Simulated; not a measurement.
The gradient vanishes at this geometry of Zn(OH)2.

```xyz
5

Zn     0.0000     0.0000     0.0000
O      0.0270     0.0000     1.7810
H     -0.8653     0.0000     2.1655
O     -0.0270     0.0000    -1.7810
H      0.8653     0.0000    -2.1655
```
Charge 0, spin multiplicity 1.

Q: A frequency calculation with PBE-D3(BJ)/def2-TZVP, restricted follows. What does it show?

A: First-order saddle, 171i cm⁻¹. Harmonic wavenumbers (cm⁻¹): 171i, 162, 172, 583, 722, 779 (the lowest ones). The lowest imaginary mode moves mainly H3, H5. Stepping along it and relaxing lowers the energy by 0.53 kcal/mol: the bonds are kept, in a shape that is bent, 174° (that point against this one: another conformation or arrangement), and the point group is then C2 (minimum). The finite-difference Hessian keeps the D3 coordination weights fixed.
